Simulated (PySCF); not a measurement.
From results back to the method.

Compound: 2,3-difluoropyridine, C₅H₃F₂N.
Z-matrix (Å and degrees, PBE0-D3(BJ)/def2-TZVP geometry), rows numbered from 1:
```
F 
C   1  1.3288
C   2  1.3746  1  121.15
C   3  1.3897  2  118.22  1  -179.98
C   4  1.3819  3  118.53  2    -0.07
N   5  1.3331  4  122.84  3     0.05
C   6  1.2994  5  118.28  4    -0.00
F   7  1.3251  2  118.63  1     0.03
H   3  1.0833  2  119.48  1    -0.02
H   4  1.0823  3  120.80  2  -179.92
H   5  1.0847  4  121.00  3  -179.98
```

The closed-shell ground state was solved 4 times with PySCF (density fitting, gas phase), always in the pcSseg-2 basis (330 functions), with these functionals: B97-2, KT3, PBE0 and wB97X-D. Geometry: PBE0-D3(BJ)/def2-TZVP; no solvent, vibrations or thermal averaging.

```csv
row,total energy (Eh),HOMO (eV),LUMO (eV),dipole (D)
P,-453.2564,-6.61,-2.11,3.19
Q,-446.4604,-7.71,-1.28,3.43
R,-446.7859,-7.45,-1.32,3.40
S,-446.7904,-9.47,0.49,3.48
```

Which functional belongs to which row?

P = KT3, Q = PBE0, R = B97-2, S = wB97X-D. By rising HOMO–LUMO gap: KT3 (GGA) 4.50 eV; B97-2 (global hybrid, 21 % exact exchange) 6.13 eV; PBE0 (global hybrid, 25 % exact exchange) 6.43 eV; wB97X-D (range-separated hybrid) 9.96 eV. Total energies of different functionals aren't bounds to one another; each is stationary for its own functional.

The pairwise dispersion term of wB97X-D wasn't added to the energies; at a given geometry it leaves orbitals and properties as they are.

Wall times with 11 atoms in the input: B97-2/pcSseg-2 NMR shielding, 79 s; PBE0/pcSseg-2 NMR shielding, 85 s; KT3/pcSseg-2 NMR shielding, 1.7 min; wB97X-D/pcSseg-2 NMR shielding, 1.8 min. They ran on one thread of Arm Neoverse N1. This isn't a like-for-like benchmark. The hosts were shared, so the times are rough.
